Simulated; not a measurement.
`N#CCC#N` + `C[SiH](F)Cl` → `C[Si](F)(Cl)C#N` + `CC#N` at 600 K and 1 bar (formal exchange of groups at a C–C bond).

Isolated molecules relaxed with PBE0-D4/def2-TZVP; ΔE leaves out vibrations. CCSD(T)/CBS is the MP2 limit (def2-TZVPP, def2-QZVPP) plus CCSD(T) − MP2 in def2-TZVPP, frozen cores. This one scheme is used for every species.

| species | CCSD(T)/CBS energy (Eh) | H − E (kJ/mol) | S (J/(mol·K)) |
| --- | --- | --- | --- |
| `N#CCC#N` | -224.71425 | 159.7 | 349.5 |
| `C[SiH](F)Cl` | -889.24457 | 181.4 | 390.8 |
| `C[Si](F)(Cl)C#N` | -981.39630 | 195.7 | 455.3 |
| `CC#N` | -132.59492 | 150.5 | 286.2 |

H − E and S are ideal-gas, rigid-rotor, harmonic terms from PBE0-D4/def2-TZVP, for one conformer and one mirror image of each species. 1 Eh = 2625.50 kJ/mol, R = 8.31446 J/(mol·K).

Question: By hand: ΔE, ΔH, ΔS and ΔG.

Answer: ΔE = (-981.39630) + (-132.59492) − (-224.71425) − (-889.24457) = -0.03240 Eh = -85.1 kJ/mol. Δ(H − E) = 195.7 + 150.5 − 159.7 − 181.4 = 5.1, so ΔH = -80.0 kJ/mol. ΔS = 455.3 + 286.2 − 349.5 − 390.8 = 1.2 J/(mol·K). ΔG = -80.0 − 600 × (1.2)/1000 = -80.7 kJ/mol.

Question: By hand: the equilibrium constant, and the temperature at which ΔG would vanish if ΔH and ΔS stayed fixed.

Answer: log₁₀ K = −ΔG/(RT ln 10) = 7.0. ΔH and −TΔS have one sign here, so there is no such temperature. One of them is within its doubt of zero, so this could turn.

The number of gas molecules stays the same, so ΔS is small and ΔH decides. A doubt of 5 kJ/mol in ΔE shifts log₁₀ K by 0.4 here. Other conformers and mirror images would add mixing entropy, several J/(mol·K) or more a flexible species. These are equilibria of isolated gas molecules and say nothing of rates. Largest T1 diagnostic: 0.014 (customary marks: 0.02 for closed shells, 0.045 for open ones).

Wall times of runs on species here (6 to 9 atoms): PBE0-D4/def2-TZVPP single point (4 runs), 0.55 to 5.5 s each on 2 to 4 threads; PBE0-D4/def2-TZVP vibrational analysis (4 runs), 12 s to 1.8 min each on 2 to 4 threads, plus one NVIDIA H100 GPU for one of the runs. They ran on various AMD EPYC, Arm Neoverse and Intel Xeon processors (where recorded). Some hosts and some GPUs were shared, and the program was a development build.
